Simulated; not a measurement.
Gas-phase electronic energies from the program, PBE0-D4/def2-TZVP geometries. CCSD(T)/CBS is the MP2 limit (def2-TZVPP, def2-QZVPP) plus CCSD(T) − MP2 in def2-TZVPP, frozen cores. This one scheme is used for every species. Functionals use def2-TZVPP. B3LYP here is the variant with VWN-RPA as its local correlation; programs differ in this. For Br outer-core shells are correlated without core-valence functions, which leaves a few kJ/mol of doubt a bond. Scalar relativity is left out up to krypton. One conformer a species, not always the lowest.

Consider the redistribution: `C[SiH2]BBr` + `OB(F)F` → `C[SiH2]BO` + `FB(F)Br`.

**Question.** Is it downhill or uphill in electronic energy at CCSD(T)/CBS, and by how much? (Best estimate.)

**Answer.** Computed: Uphill: ΔE = +0.25 eV.

**Question.** What do these levels give: PBE-D4, r2SCAN-D4, PBE0-D4, B3LYP-D4, ωB97M-V, B2PLYP, B3LYP, MP2/def2-TZVPP, SCS-MP2/def2-TZVPP, MP2/def2-QZVPP, SCS-MP2/def2-QZVPP, HF/CBS(def2)? (An estimate is asked.)

**Answer.** The calculation gave: PBE-D4 0.15, r2SCAN-D4 0.21, PBE0-D4 0.21, B3LYP-D4 0.19, ωB97M-V 0.18, B2PLYP 0.19, B3LYP 0.17, MP2/def2-TZVPP 0.23, SCS-MP2/def2-TZVPP 0.22, MP2/def2-QZVPP 0.24, SCS-MP2/def2-QZVPP 0.23, HF/CBS(def2) 0.30 eV.

Largest T1 diagnostic among the species: 0.013.

From PBE to PBE0 (25 % exact exchange), in def2-TZVPP and without D4, ΔE moves by +0.06 eV. In def2-TZVPP, CCSD(T) changes the Hartree–Fock value by −0.07 eV (the triples alone add −0.01 eV) and MP2 changes it by −0.07 eV.

Wall-clock times of runs on species here (4 to 11 atoms): PBE-D4/def2-TZVPP single point (4 runs), 0.8 to 3.5 s each on 2 to 4 threads; r2SCAN-D4/def2-TZVPP single point (4 runs), 1.4 to 6.5 s each on 2 to 4 threads; PBE0-D4/def2-TZVP relaxation (4 runs), 7 to 31 s each on 2 to 4 threads; CCSD(T)/def2-QZVPP single point, 68 s on 4 threads. They ran on various Arm Neoverse and Intel Xeon processors. The hosts were shared, so the times are rough. The program was a development build.
